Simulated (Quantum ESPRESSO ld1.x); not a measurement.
Results of a calculation; reference values are marked as such.
The neptunium ion Np10+, configuration [Hg] 5f1 6p2 (the NIST ground configuration). Level of theory: Dirac Kohn-Sham, LDA (Slater exchange, Perdew-Zunger correlation), spin-unpolarised, spherical densities, point nucleus; open shells are shared between the two j in proportion to 2j + 1 (ld1.x of Quantum ESPRESSO 7.5).

X-ray form factor f0, the Fourier transform of the density (f0(0) = 83):

sin(theta)/lambda (1/angstrom)  f0 (electrons)
0.05                                    82.500
0.1                                     81.050
0.15                                    78.791
0.2                                     75.923
0.25                                    72.665
0.3                                     69.225
0.4                                     62.409
0.5                                     56.237
0.6                                     50.894
0.8                                     42.363
1                                       35.930
1.25                                    29.722
1.5                                     24.795
2                                       18.034

Cost: the calculation behind this took 1 s on one thread (processor not recorded).
